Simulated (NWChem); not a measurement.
|  | SMILES | formula | geometry optimised at |
|---|---|---|---|
| A | O=C=[N][Al]([Cl])[F] | CAlClFNO | PBE0/def2-SVP |
| B | C#C[Si](F)(Cl)Cl | C2HCl2FSi | PBE0/def2-SVP |
| C | [OH][Al]([OH])[Br] | AlH2O2Br | B3LYP/6-31G* (spherical d) |
| D | B(Br)(C)C | C2H6BBr | PBE0/def2-SVP |

**Question.** Rank by dipole moment, lowest first, as NWChem gives it at B3LYP/6-311G**. Flexible species stand in one conformer each, which need not be the lowest.

**Answer.** A (0.28 D), C (0.89 D), D (1.79 D), B (2.61 D)
